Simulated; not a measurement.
# Molecular dynamics of BBrF$_{2}$H$_{2}$

The input (input.yaml):

```yaml
crystal:
  periodic: [false, false, false]
  atoms:
    - { symbol: B, position_ang: [0.010974, 0.22822, 0.015098] }
    - { symbol: F, position_ang: [0.02437, -0.132208, 1.554002] }
    - { symbol: F, position_ang: [1.161058, -0.159638, -0.525604] }
    - { symbol: H, position_ang: [-1.060775, -0.01549, -0.485524] }
    - { symbol: Br, position_ang: [0.066653, 2.3544, 0.597769] }
    - { symbol: H, position_ang: [0.065521, 1.007317, 1.70156] }
basis:
  gaussian: { orbitals: def2-SVP }
hamiltonian:
  xc: pbe
md:
  timestep: 0.5
  n_steps: 200
  ensemble: nve
  temperature: 300.0
  initial_velocities: maxwell_boltzmann
  seed: 6475
```

Launched with:

```bash
$ dft run input.yaml --threads 2 --pin off --max-ram 3072MiB --backend cpu --events-out ev --progress --plain --runs-dir out
```

It starts at the highest image of a converged band, a first-order saddle point between two minima.

Output, in part (one step line in 3, the closing report, with atoms numbered from 0):

```
md step     0: t =     0.00 fs  T =   300.0 K  F+E_penalty+E_count = -76160.95485057 eV  E_kin = 0.155112 eV  conserved = -76160.79973857 eV  (25 SCF iters)
md step     3: t =     1.50 fs  T =   282.0 K  F+E_penalty+E_count = -76160.94549721 eV  E_kin = 0.145808 eV  conserved = -76160.79968950 eV  (29 SCF iters)
md step     6: t =     3.00 fs  T =   240.0 K  F+E_penalty+E_count = -76160.92369160 eV  E_kin = 0.124082 eV  conserved = -76160.79960939 eV  (29 SCF iters)
md step     9: t =     4.50 fs  T =   193.6 K  F+E_penalty+E_count = -76160.89966344 eV  E_kin = 0.100074 eV  conserved = -76160.79958975 eV  (29 SCF iters)
md step    12: t =     6.00 fs  T =   149.4 K  F+E_penalty+E_count = -76160.87683523 eV  E_kin = 0.077252 eV  conserved = -76160.79958340 eV  (29 SCF iters)
md step    15: t =     7.50 fs  T =   110.5 K  F+E_penalty+E_count = -76160.85665758 eV  E_kin = 0.057119 eV  conserved = -76160.79953907 eV  (29 SCF iters)
md step    18: t =     9.00 fs  T =    87.5 K  F+E_penalty+E_count = -76160.84473802 eV  E_kin = 0.045231 eV  conserved = -76160.79950687 eV  (22 SCF iters)
md step    21: t =    10.50 fs  T =    87.9 K  F+E_penalty+E_count = -76160.84500183 eV  E_kin = 0.045461 eV  conserved = -76160.79954114 eV  (29 SCF iters)
md step    24: t =    12.00 fs  T =   103.0 K  F+E_penalty+E_count = -76160.85287404 eV  E_kin = 0.053260 eV  conserved = -76160.79961417 eV  (29 SCF iters)
md step    27: t =    13.50 fs  T =   114.7 K  F+E_penalty+E_count = -76160.85896512 eV  E_kin = 0.059322 eV  conserved = -76160.79964325 eV  (28 SCF iters)
md step    30: t =    15.00 fs  T =   115.8 K  F+E_penalty+E_count = -76160.85947801 eV  E_kin = 0.059868 eV  conserved = -76160.79960985 eV  (29 SCF iters)
md step    33: t =    16.50 fs  T =   113.5 K  F+E_penalty+E_count = -76160.85829037 eV  E_kin = 0.058699 eV  conserved = -76160.79959126 eV  (28 SCF iters)
md step    36: t =    18.00 fs  T =   113.0 K  F+E_penalty+E_count = -76160.85803873 eV  E_kin = 0.058441 eV  conserved = -76160.79959778 eV  (26 SCF iters)
md step    39: t =    19.50 fs  T =   114.4 K  F+E_penalty+E_count = -76160.85871823 eV  E_kin = 0.059152 eV  conserved = -76160.79956596 eV  (29 SCF iters)
md step    42: t =    21.00 fs  T =   125.9 K  F+E_penalty+E_count = -76160.86460606 eV  E_kin = 0.065089 eV  conserved = -76160.79951696 eV  (28 SCF iters)
md step    45: t =    22.50 fs  T =   159.2 K  F+E_penalty+E_count = -76160.88184827 eV  E_kin = 0.082329 eV  conserved = -76160.79951911 eV  (28 SCF iters)
md step    48: t =    24.00 fs  T =   213.6 K  F+E_penalty+E_count = -76160.91002990 eV  E_kin = 0.110459 eV  conserved = -76160.79957099 eV  (28 SCF iters)
md step    51: t =    25.50 fs  T =   275.9 K  F+E_penalty+E_count = -76160.94224311 eV  E_kin = 0.142639 eV  conserved = -76160.79960385 eV  (29 SCF iters)
md step    54: t =    27.00 fs  T =   337.0 K  F+E_penalty+E_count = -76160.97383394 eV  E_kin = 0.174242 eV  conserved = -76160.79959157 eV  (28 SCF iters)
md step    57: t =    28.50 fs  T =   398.6 K  F+E_penalty+E_count = -76161.00570083 eV  E_kin = 0.206092 eV  conserved = -76160.79960872 eV  (27 SCF iters)
md step    60: t =    30.00 fs  T =   457.8 K  F+E_penalty+E_count = -76161.03633221 eV  E_kin = 0.236677 eV  conserved = -76160.79965513 eV  (27 SCF iters)
md step    63: t =    31.50 fs  T =   509.3 K  F+E_penalty+E_count = -76161.06293276 eV  E_kin = 0.263352 eV  conserved = -76160.79958026 eV  (26 SCF iters)
md step    66: t =    33.00 fs  T =   575.6 K  F+E_penalty+E_count = -76161.09703075 eV  E_kin = 0.297587 eV  conserved = -76160.79944363 eV  (26 SCF iters)
md step    69: t =    34.50 fs  T =   687.3 K  F+E_penalty+E_count = -76161.15487295 eV  E_kin = 0.355343 eV  conserved = -76160.79953026 eV  (25 SCF iters)
md step    72: t =    36.00 fs  T =   824.9 K  F+E_penalty+E_count = -76161.22625110 eV  E_kin = 0.426513 eV  conserved = -76160.79973773 eV  (25 SCF iters)
md step    75: t =    37.50 fs  T =   942.1 K  F+E_penalty+E_count = -76161.28685883 eV  E_kin = 0.487085 eV  conserved = -76160.79977365 eV  (25 SCF iters)
md step    78: t =    39.00 fs  T =  1031.5 K  F+E_penalty+E_count = -76161.33301071 eV  E_kin = 0.533334 eV  conserved = -76160.79967715 eV  (24 SCF iters)
md step    81: t =    40.50 fs  T =  1119.0 K  F+E_penalty+E_count = -76161.37822472 eV  E_kin = 0.578572 eV  conserved = -76160.79965242 eV  (25 SCF iters)
md step    84: t =    42.00 fs  T =  1211.8 K  F+E_penalty+E_count = -76161.42635338 eV  E_kin = 0.626574 eV  conserved = -76160.79977967 eV  (25 SCF iters)
md step    87: t =    43.50 fs  T =  1278.9 K  F+E_penalty+E_count = -76161.46109581 eV  E_kin = 0.661228 eV  conserved = -76160.79986804 eV  (25 SCF iters)
md step    90: t =    45.00 fs  T =  1297.0 K  F+E_penalty+E_count = -76161.47028247 eV  E_kin = 0.670580 eV  conserved = -76160.79970206 eV  (24 SCF iters)
md step    93: t =    46.50 fs  T =  1299.3 K  F+E_penalty+E_count = -76161.47131755 eV  E_kin = 0.671801 eV  conserved = -76160.79951610 eV  (24 SCF iters)
md step    96: t =    48.00 fs  T =  1324.8 K  F+E_penalty+E_count = -76161.48461077 eV  E_kin = 0.684991 eV  conserved = -76160.79961951 eV  (24 SCF iters)
md step    99: t =    49.50 fs  T =  1354.3 K  F+E_penalty+E_count = -76161.49996464 eV  E_kin = 0.700210 eV  conserved = -76160.79975508 eV  (24 SCF iters)
md step   102: t =    51.00 fs  T =  1361.4 K  F+E_penalty+E_count = -76161.50357320 eV  E_kin = 0.703892 eV  conserved = -76160.79968136 eV  (24 SCF iters)
md step   105: t =    52.50 fs  T =  1367.0 K  F+E_penalty+E_count = -76161.50631468 eV  E_kin = 0.706774 eV  conserved = -76160.79954022 eV  (24 SCF iters)
md step   108: t =    54.00 fs  T =  1405.9 K  F+E_penalty+E_count = -76161.52648763 eV  E_kin = 0.726929 eV  conserved = -76160.79955861 eV  (24 SCF iters)
md step   111: t =    55.50 fs  T =  1471.5 K  F+E_penalty+E_count = -76161.56059069 eV  E_kin = 0.760849 eV  conserved = -76160.79974134 eV  (24 SCF iters)
md step   114: t =    57.00 fs  T =  1516.3 K  F+E_penalty+E_count = -76161.58381126 eV  E_kin = 0.783994 eV  conserved = -76160.79981697 eV  (24 SCF iters)
md step   117: t =    58.50 fs  T =  1518.8 K  F+E_penalty+E_count = -76161.58493493 eV  E_kin = 0.785305 eV  conserved = -76160.79962962 eV  (24 SCF iters)
md step   120: t =    60.00 fs  T =  1517.4 K  F+E_penalty+E_count = -76161.58407006 eV  E_kin = 0.784553 eV  conserved = -76160.79951703 eV  (24 SCF iters)
md step   123: t =    61.50 fs  T =  1536.1 K  F+E_penalty+E_count = -76161.59391895 eV  E_kin = 0.794243 eV  conserved = -76160.79967576 eV  (25 SCF iters)
md step   126: t =    63.00 fs  T =  1543.4 K  F+E_penalty+E_count = -76161.59774219 eV  E_kin = 0.797994 eV  conserved = -76160.79974801 eV  (25 SCF iters)
md step   129: t =    64.50 fs  T =  1525.3 K  F+E_penalty+E_count = -76161.58826871 eV  E_kin = 0.788666 eV  conserved = -76160.79960255 eV  (25 SCF iters)
md step   132: t =    66.00 fs  T =  1518.6 K  F+E_penalty+E_count = -76161.58464075 eV  E_kin = 0.785165 eV  conserved = -76160.79947566 eV  (24 SCF iters)
md step   135: t =    67.50 fs  T =  1554.5 K  F+E_penalty+E_count = -76161.60329362 eV  E_kin = 0.803733 eV  conserved = -76160.79956044 eV  (25 SCF iters)
md step   138: t =    69.00 fs  T =  1611.6 K  F+E_penalty+E_count = -76161.63298860 eV  E_kin = 0.833236 eV  conserved = -76160.79975256 eV  (24 SCF iters)
md step   141: t =    70.50 fs  T =  1642.7 K  F+E_penalty+E_count = -76161.64910067 eV  E_kin = 0.849349 eV  conserved = -76160.79975205 eV  (25 SCF iters)
md step   144: t =    72.00 fs  T =  1646.6 K  F+E_penalty+E_count = -76161.65091332 eV  E_kin = 0.851354 eV  conserved = -76160.79955950 eV  (25 SCF iters)
md step   147: t =    73.50 fs  T =  1663.5 K  F+E_penalty+E_count = -76161.65966572 eV  E_kin = 0.860077 eV  conserved = -76160.79958883 eV  (25 SCF iters)
md step   150: t =    75.00 fs  T =  1686.9 K  F+E_penalty+E_count = -76161.67199397 eV  E_kin = 0.872200 eV  conserved = -76160.79979398 eV  (24 SCF iters)
md step   153: t =    76.50 fs  T =  1673.3 K  F+E_penalty+E_count = -76161.66492590 eV  E_kin = 0.865162 eV  conserved = -76160.79976369 eV  (24 SCF iters)
md step   156: t =    78.00 fs  T =  1631.2 K  F+E_penalty+E_count = -76161.64294936 eV  E_kin = 0.843407 eV  conserved = -76160.79954265 eV  (24 SCF iters)
md step   159: t =    79.50 fs  T =  1614.9 K  F+E_penalty+E_count = -76161.63439672 eV  E_kin = 0.834946 eV  conserved = -76160.79945057 eV  (24 SCF iters)
md step   162: t =    81.00 fs  T =  1646.8 K  F+E_penalty+E_count = -76161.65107663 eV  E_kin = 0.851468 eV  conserved = -76160.79960855 eV  (24 SCF iters)
md step   165: t =    82.50 fs  T =  1688.3 K  F+E_penalty+E_count = -76161.67270588 eV  E_kin = 0.872920 eV  conserved = -76160.79978575 eV  (24 SCF iters)
md step   168: t =    84.00 fs  T =  1696.5 K  F+E_penalty+E_count = -76161.67685885 eV  E_kin = 0.877158 eV  conserved = -76160.79970125 eV  (24 SCF iters)
md step   171: t =    85.50 fs  T =  1688.6 K  F+E_penalty+E_count = -76161.67259767 eV  E_kin = 0.873058 eV  conserved = -76160.79953968 eV  (25 SCF iters)
md step   174: t =    87.00 fs  T =  1698.1 K  F+E_penalty+E_count = -76161.67764953 eV  E_kin = 0.877999 eV  conserved = -76160.79965088 eV  (25 SCF iters)
md step   177: t =    88.50 fs  T =  1702.4 K  F+E_penalty+E_count = -76161.67995735 eV  E_kin = 0.880188 eV  conserved = -76160.79976954 eV  (25 SCF iters)
md step   180: t =    90.00 fs  T =  1676.6 K  F+E_penalty+E_count = -76161.66648864 eV  E_kin = 0.866857 eV  conserved = -76160.79963121 eV  (25 SCF iters)
md step   183: t =    91.50 fs  T =  1654.1 K  F+E_penalty+E_count = -76161.65469429 eV  E_kin = 0.855238 eV  conserved = -76160.79945657 eV  (24 SCF iters)
md step   186: t =    93.00 fs  T =  1677.6 K  F+E_penalty+E_count = -76161.66687298 eV  E_kin = 0.867371 eV  conserved = -76160.79950218 eV  (26 SCF iters)
md step   189: t =    94.50 fs  T =  1735.8 K  F+E_penalty+E_count = -76161.69716511 eV  E_kin = 0.897453 eV  conserved = -76160.79971249 eV  (25 SCF iters)
md step   192: t =    96.00 fs  T =  1777.2 K  F+E_penalty+E_count = -76161.71869395 eV  E_kin = 0.918901 eV  conserved = -76160.79979271 eV  (25 SCF iters)
md step   195: t =    97.50 fs  T =  1782.4 K  F+E_penalty+E_count = -76161.72119345 eV  E_kin = 0.921567 eV  conserved = -76160.79962627 eV  (26 SCF iters)
md step   198: t =    99.00 fs  T =  1786.4 K  F+E_penalty+E_count = -76161.72323798 eV  E_kin = 0.923662 eV  conserved = -76160.79957569 eV  (25 SCF iters)
md step   200: t =   100.00 fs  T =  1796.5 K  F+E_penalty+E_count = -76161.72854325 eV  E_kin = 0.928839 eV  conserved = -76160.79970434 eV  (25 SCF iters)
Total energy: -76161.72857633 eV, -2798.8919009065 hartree
Atom 0 at     0.022744    -0.856796     0.106044 Å, force    -0.316666    -0.608034     0.136663 eV/Å
Atom 1 at     0.012346    -1.103801     1.412197 Å, force     0.122711     0.202708    -0.069722 eV/Å
Atom 2 at     1.122042    -0.356830    -0.432057 Å, force    -0.129859     0.047702    -0.032892 eV/Å
Atom 3 at    -0.967206    -1.191980    -0.535141 Å, force     0.333971     0.306813    -0.053695 eV/Å
Atom 4 at     0.070616     2.755034     0.613584 Å, force    -0.180219    -0.502860     0.111194 eV/Å
Atom 5 at     0.493593     4.090358     0.431745 Å, force     0.170062     0.553672    -0.091549 eV/Å
Dipole moment:    -0.029021     0.218717    -0.110957 e Å
```

The run went to its last step. The conserved energy stayed within 0.05 meV per atom of its start (net change 0.0058 meV per atom), so the integration is sound. The kinetic energy rose, since the run started high on the potential surface and went downhill. It ends in pieces (BF2H + BrH), so much of that is their flight and rotation, not heat. A run of 0.1 ps of so small a system gives no equilibrium averages. The orbitals stay closed-shell, which can raise the energy where a bond breaks towards radicals; this wasn't checked here.

Between its relaxed ends the band would form B1–Br5, F2–H6 and break B1–F2, Br5–H6. These pairs go: B1–Br5 2.21 → 3.65 Å, F2–H6 1.15 → 5.31 Å, B1–F2 1.58 → 1.33 Å, Br5–H6 1.74 → 1.41 Å. In the last frame they stand as before the step (other bonds may differ from the relaxed reactants and products). It ends as BF2H + BrH. Pairs count as bonded within 1.25 times the sum of covalent radii (0.12 Å more for H–H).

Last frame:

```xyz
6
Properties=species:S:1:pos:R:3
B 0.023 -0.857 0.106
F 0.012 -1.104 1.412
F 1.122 -0.357 -0.432
H -0.967 -1.192 -0.535
Br 0.071 2.755 0.614
H 0.494 4.090 0.432
```

Run time: 3.4 min on 2 threads of Arm Neoverse V1 (shared host), peak memory 0.13 GiB.
